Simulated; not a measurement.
## Nudged elastic band run: ClFH$_{4}$W

The input (input.yaml):

```yaml
crystal:
  periodic: [false, false, false]
  atoms:
    - { symbol: W, position_ang: [0.229052, 0.080028, -0.046249] }
    - { symbol: Cl, position_ang: [1.467923, 1.265043, 1.565053] }
    - { symbol: H, position_ang: [1.277269, -1.031873, 0.651959] }
    - { symbol: H, position_ang: [-0.881598, 0.933951, 0.881766] }
    - { symbol: H, position_ang: [-1.394037, -0.419473, -0.073421] }
    - { symbol: H, position_ang: [-0.142205, -1.572011, -0.18487] }
    - { symbol: F, position_ang: [0.664894, 0.744336, -1.702939] }
basis:
  gaussian: { orbitals: def2-SVP }
hamiltonian:
  xc: pbe
neb:
  order_check: false
  images: 5
  f_tol: 0.05
  max_iterations: 60
  final_atoms:
    - { symbol: W, position_ang: [0.25409814, 0.07070112, -0.04105716] }
    - { symbol: Cl, position_ang: [-0.37210538, 1.95848271, 1.21908711] }
    - { symbol: H, position_ang: [1.06770488, -1.3536717, 0.39952899] }
    - { symbol: H, position_ang: [1.2821094, 0.12091183, 1.28634245] }
    - { symbol: H, position_ang: [-1.41268381, -0.01323963, 0.14941598] }
    - { symbol: H, position_ang: [-0.50579267, -1.43179984, -0.26434956] }
    - { symbol: F, position_ang: [0.90796744, 0.64861652, -1.65766881] }
  initial_path:
    images:
      - { positions_ang: [[0.229052, 0.080028, -0.046249], [1.467923, 1.265043, 1.565053], [1.277269, -1.031873, 0.651959], [-0.881598, 0.933951, 0.881766], [-1.394037, -0.419473, -0.073421], [-0.142205, -1.572011, -0.18487], [0.664894, 0.744336, -1.702939]] }
      - { positions_ang: [[0.15270189, 0.04926445, -0.03067244], [1.35956445, 0.8125849, 1.81780824], [1.45282033, -0.60880957, 0.63749524], [-0.68845118, 1.17874668, 0.65686895], [-1.49368466, -0.38493582, -0.05091955], [0.00591696, -1.61229511, -0.19195115], [0.43243021, 0.56544548, -1.74733029]] }
      - { positions_ang: [[0.07635178, 0.0185009, -0.01509587], [1.25120589, 0.36012681, 2.07056348], [1.62837166, -0.18574614, 0.62303147], [-0.49530437, 1.42354235, 0.4319719], [-1.59333231, -0.35039864, -0.0284181], [0.15403893, -1.65257923, -0.19903231], [0.19996642, 0.38655495, -1.79172157]] }
      - { positions_ang: [[1.67e-06, -0.01226266, 0.00048069], [1.14284734, -0.09233129, 2.32331873], [1.80392299, 0.23731729, 0.60856771], [-0.30215755, 1.66833803, 0.20707485], [-1.69297997, -0.31586146, -0.00591666], [0.30216089, -1.69286334, -0.20611346], [-0.03249736, 0.20766443, -1.83611286]] }
      - { positions_ang: [[0.08470049, 0.01539193, -0.01336526], [0.6378631, 0.59127338, 1.95524152], [1.55851695, -0.29301237, 0.53888814], [0.22593143, 1.15252929, 0.56683071], [-1.59954792, -0.21498752, 0.04586089], [0.03284304, -1.60584217, -0.22552549], [0.28099091, 0.35464846, -1.77663151]] }
      - { positions_ang: [[0.16939931, 0.04304653, -0.02721121], [0.13287886, 1.27487804, 1.58716432], [1.31311091, -0.82334203, 0.46920857], [0.75402042, 0.63672056, 0.92658658], [-1.50611586, -0.11411357, 0.09763843], [-0.23647481, -1.51882101, -0.24493753], [0.59447917, 0.50163249, -1.71715016]] }
      - { positions_ang: [[0.25409814, 0.07070112, -0.04105716], [-0.37210538, 1.95848271, 1.21908711], [1.06770488, -1.3536717, 0.39952899], [1.2821094, 0.12091183, 1.28634245], [-1.41268381, -0.01323963, 0.14941598], [-0.50579267, -1.43179984, -0.26434956], [0.90796744, 0.64861652, -1.65766881]] }
```

Launched with:

```bash
$ dft run input.yaml --threads 2 --pin off --max-ram 3072MiB --backend cpu --events-out ev --progress --plain --runs-dir out
```

Output, in part (warnings, iteration lines, the closing report on the highest movable image, with atoms numbered from 0):

```
NEB end point (image 0): max|allowed force component| = 2.568e-2 eV/Å (the criterion of neb.relax_end_points is 1.000e-2)
NEB end point (image 6): max|allowed force component| = 1.084e-2 eV/Å (the criterion of neb.relax_end_points is 1.000e-2)
NEB iter   1: max|band force component| = 2.148e1 eV/Å  barrier→ = 9.4115 eV  barrier← = 9.4116 eV  Δτ_max = 0.1931 Å  (602 SCF iters)
NEB iter   2: max|band force component| = 6.353e0 eV/Å  barrier→ = 3.8228 eV  barrier← = 3.8230 eV  Δτ_max = 0.2000 Å  (216 SCF iters)
NEB iter   3: max|band force component| = 3.910e0 eV/Å  barrier→ = 2.6914 eV  barrier← = 2.6916 eV  Δτ_max = 0.2000 Å  (188 SCF iters)
NEB iter   4: max|band force component| = 2.543e0 eV/Å  barrier→ = 2.3608 eV  barrier← = 2.3610 eV  Δτ_max = 0.1980 Å  (184 SCF iters)
NEB iter   5: max|band force component| = 2.606e0 eV/Å  barrier→ = 2.2903 eV  barrier← = 2.2904 eV  Δτ_max = 0.0979 Å  (188 SCF iters)
NEB iter   6: max|band force component| = 2.022e0 eV/Å  barrier→ = 1.9586 eV  barrier← = 1.9587 eV  Δτ_max = 0.1897 Å  (176 SCF iters)
NEB iter   7: max|band force component| = 2.738e0 eV/Å  barrier→ = 1.7521 eV  barrier← = 1.7523 eV  Δτ_max = 0.1985 Å  (181 SCF iters)
NEB iter   8: max|band force component| = 3.344e0 eV/Å  barrier→ = 1.7060 eV  barrier← = 1.7062 eV  Δτ_max = 0.2000 Å  (173 SCF iters)
NEB iter   9: max|band force component| = 3.160e0 eV/Å  barrier→ = 1.9584 eV  barrier← = 1.9586 eV  Δτ_max = 0.2000 Å  (170 SCF iters)
NEB iter  10: max|band force component| = 2.361e0 eV/Å  barrier→ = 1.8854 eV  barrier← = 1.8856 eV  Δτ_max = 0.1930 Å  (177 SCF iters)
NEB iter  11: max|band force component| = 2.030e0 eV/Å  barrier→ = 2.0801 eV  barrier← = 2.0802 eV  Δτ_max = 0.2000 Å  (173 SCF iters)
NEB iter  12: max|band force component| = 2.021e0 eV/Å  barrier→ = 2.0804 eV  barrier← = 2.0805 eV  Δτ_max = 0.1969 Å  (183 SCF iters)
NEB iter  13: max|band force component| = 2.307e0 eV/Å  barrier→ = 2.0436 eV  barrier← = 2.0438 eV  Δτ_max = 0.1937 Å  (178 SCF iters)
NEB iter  14: max|band force component| = 2.603e0 eV/Å  barrier→ = 1.8099 eV  barrier← = 1.8100 eV  Δτ_max = 0.2000 Å  (174 SCF iters)
NEB iter  15: max|band force component| = 2.747e0 eV/Å  barrier→ = 1.4099 eV  barrier← = 1.4101 eV  Δτ_max = 0.1947 Å  (198 SCF iters)
NEB iter  16: max|band force component| = 2.904e0 eV/Å  barrier→ = 1.3203 eV  barrier← = 1.3204 eV  Δτ_max = 0.1966 Å  (175 SCF iters)
NEB iter  17: max|band force component| = 3.048e0 eV/Å  barrier→ = 1.1637 eV  barrier← = 1.1639 eV  Δτ_max = 0.1983 Å  (183 SCF iters)
NEB iter  18: max|band force component| = 2.932e0 eV/Å  barrier→ = 0.8893 eV  barrier← = 0.8895 eV  Δτ_max = 0.2000 Å  (179 SCF iters)
NEB iter  19: max|band force component| = 2.129e0 eV/Å  barrier→ = 0.8529 eV  barrier← = 0.8530 eV  Δτ_max = 0.1920 Å  (183 SCF iters)
NEB iter  20: max|band force component| = 1.549e0 eV/Å  barrier→ = 0.9108 eV  barrier← = 0.9110 eV  Δτ_max = 0.2000 Å  (177 SCF iters)
NEB iter  21: max|band force component| = 1.330e0 eV/Å  barrier→ = 0.8672 eV  barrier← = 0.8673 eV  Δτ_max = 0.1952 Å  (185 SCF iters)
NEB iter  22: max|band force component| = 1.267e0 eV/Å  barrier→ = 0.7579 eV  barrier← = 0.7580 eV  Δτ_max = 0.1963 Å  (184 SCF iters)
NEB iter  23: max|band force component| = 2.205e0 eV/Å  barrier→ = 0.7165 eV  barrier← = 0.7167 eV  Δτ_max = 0.0994 Å  (190 SCF iters)
NEB iter  24: max|band force component| = 1.755e0 eV/Å  barrier→ = 0.4820 eV  barrier← = 0.4822 eV  Δτ_max = 0.0858 Å  (170 SCF iters)
NEB iter  25: max|band force component| = 1.578e0 eV/Å  barrier→ = 0.3417 eV  barrier← = 0.3419 eV  Δτ_max = 0.2000 Å  (171 SCF iters)
NEB iter  26: max|band force component| = 9.202e-1 eV/Å  barrier→ = 0.2946 eV  barrier← = 0.2948 eV  Δτ_max = 0.2000 Å  (174 SCF iters)
NEB iter  27: max|band force component| = 6.569e-1 eV/Å  barrier→ = 0.2632 eV  barrier← = 0.2634 eV  Δτ_max = 0.1201 Å  (177 SCF iters)
NEB iter  28: max|band force component| = 1.970e-1 eV/Å  barrier→ = 0.2551 eV  barrier← = 0.2552 eV  CI = image 3  Δτ_max = 0.1951 Å  (166 SCF iters)
NEB iter  29: max|band force component| = 2.825e-1 eV/Å  barrier→ = 0.2902 eV  barrier← = 0.2904 eV  CI = image 3  Δτ_max = 0.0997 Å  (169 SCF iters)
NEB iter  30: max|band force component| = 3.561e-1 eV/Å  barrier→ = 0.3263 eV  barrier← = 0.3265 eV  CI = image 3  Δτ_max = 0.1009 Å  (162 SCF iters)
NEB iter  31: max|band force component| = 3.878e-1 eV/Å  barrier→ = 0.3262 eV  barrier← = 0.3264 eV  CI = image 3  Δτ_max = 0.2000 Å  (164 SCF iters)
NEB iter  32: max|band force component| = 6.075e-1 eV/Å  barrier→ = 0.3255 eV  barrier← = 0.3257 eV  CI = image 3  Δτ_max = 0.1020 Å  (169 SCF iters)
NEB iter  33: max|band force component| = 8.449e-1 eV/Å  barrier→ = 0.3295 eV  barrier← = 0.3296 eV  CI = image 3  Δτ_max = 0.1014 Å  (164 SCF iters)
NEB iter  34: max|band force component| = 1.007e0 eV/Å  barrier→ = 0.2604 eV  barrier← = 0.2605 eV  CI = image 3  Δτ_max = 0.1909 Å  (158 SCF iters)
NEB iter  35: max|band force component| = 6.044e-1 eV/Å  barrier→ = 0.1651 eV  barrier← = 0.1652 eV  CI = image 3  Δτ_max = 0.1999 Å  (167 SCF iters)
NEB iter  36: max|band force component| = 4.045e-1 eV/Å  barrier→ = 0.2571 eV  barrier← = 0.2573 eV  CI = image 3  Δτ_max = 0.1898 Å  (176 SCF iters)
NEB iter  37: max|band force component| = 5.357e-1 eV/Å  barrier→ = 0.2623 eV  barrier← = 0.2625 eV  CI = image 3  Δτ_max = 0.0529 Å  (168 SCF iters)
NEB iter  38: max|band force component| = 2.733e-1 eV/Å  barrier→ = 0.2459 eV  barrier← = 0.2460 eV  CI = image 3  Δτ_max = 0.1000 Å  (156 SCF iters)
NEB iter  39: max|band force component| = 9.478e-2 eV/Å  barrier→ = 0.2420 eV  barrier← = 0.2422 eV  CI = image 3  Δτ_max = 0.0943 Å  (161 SCF iters)
NEB iter  40: max|band force component| = 6.042e-2 eV/Å  barrier→ = 0.2452 eV  barrier← = 0.2453 eV  CI = image 3  Δτ_max = 0.1927 Å  (160 SCF iters)
NEB iter  41: max|band force component| = 7.128e-2 eV/Å  barrier→ = 0.2430 eV  barrier← = 0.2432 eV  CI = image 3  Δτ_max = 0.0978 Å  (172 SCF iters)
NEB iter  42: max|band force component| = 2.457e-1 eV/Å  barrier→ = 0.2546 eV  barrier← = 0.2547 eV  CI = image 3  Δτ_max = 0.0498 Å  (166 SCF iters)
NEB iter  43: max|band force component| = 1.625e-1 eV/Å  barrier→ = 0.2702 eV  barrier← = 0.2704 eV  CI = image 3  Δτ_max = 0.0993 Å  (161 SCF iters)
NEB iter  44: max|band force component| = 2.145e-1 eV/Å  barrier→ = 0.2969 eV  barrier← = 0.2971 eV  CI = image 3  Δτ_max = 0.1001 Å  (163 SCF iters)
NEB iter  45: max|band force component| = 1.640e-1 eV/Å  barrier→ = 0.2886 eV  barrier← = 0.2887 eV  CI = image 3  Δτ_max = 0.1002 Å  (163 SCF iters)
NEB iter  46: max|band force component| = 1.315e-1 eV/Å  barrier→ = 0.2625 eV  barrier← = 0.2626 eV  CI = image 3  Δτ_max = 0.1015 Å  (160 SCF iters)
NEB iter  47: max|band force component| = 1.474e-1 eV/Å  barrier→ = 0.2509 eV  barrier← = 0.2511 eV  CI = image 3  Δτ_max = 0.0499 Å  (165 SCF iters)
NEB iter  48: max|band force component| = 1.050e-1 eV/Å  barrier→ = 0.2484 eV  barrier← = 0.2485 eV  CI = image 3  Δτ_max = 0.0345 Å  (157 SCF iters)
NEB iter  49: max|band force component| = 5.403e-2 eV/Å  barrier→ = 0.2468 eV  barrier← = 0.2470 eV  CI = image 3  Δτ_max = 0.0993 Å  (161 SCF iters)
NEB iter  50: max|band force component| = 9.184e-2 eV/Å  barrier→ = 0.2521 eV  barrier← = 0.2523 eV  CI = image 3  Δτ_max = 0.0502 Å  (163 SCF iters)
NEB iter  51: max|band force component| = 5.583e-2 eV/Å  barrier→ = 0.2468 eV  barrier← = 0.2470 eV  CI = image 3  Δτ_max = 0.0998 Å  (158 SCF iters)
NEB iter  52: max|band force component| = 4.721e-2 eV/Å  barrier→ = 0.2480 eV  barrier← = 0.2481 eV  CI = image 3  Δτ_max = 0.0000 Å  (309 SCF iters)
Total energy: -17118.13981675 eV, -629.0800351735 hartree
Atom 0 at     0.294489     0.393173    -0.027518 Å, force     0.009819     0.016057    -0.003058 eV/Å
Atom 1 at     0.567247     1.894688     1.688766 Å, force    -0.012200    -0.012336    -0.011759 eV/Å
Atom 2 at     1.438323    -0.792744     0.286248 Å, force    -0.001745    -0.017035     0.008346 eV/Å
Atom 3 at    -0.072820    -0.581501     1.302584 Å, force     0.020199     0.011808    -0.015966 eV/Å
Atom 4 at    -1.309577    -0.082548     0.075454 Å, force    -0.010436    -0.005361     0.005787 eV/Å
Atom 5 at    -0.102950    -1.209111    -0.317395 Å, force    -0.018139    -0.030855     0.036979 eV/Å
Atom 6 at     0.406586     0.378043    -1.916841 Å, force     0.012502     0.037722    -0.020329 eV/Å
Dipole moment:     0.078743     0.271003    -0.059014 e Å
```

It converged. A vibrational analysis at the climbing image gives one clearly imaginary mode, 91i cm⁻¹: a first-order saddle point.

Final band:

```tsv
image	path coordinate (Å)	energy (eV)
0	0.00	0.000
1	1.00	0.066
2	2.01	0.093
3	3.01	0.248
4	4.00	0.117
5	4.99	0.028
6	5.98	0.000
```

The run took 6.6 min on 2 threads of Arm Neoverse V1, on a shared host, peak memory 0.15 GiB.
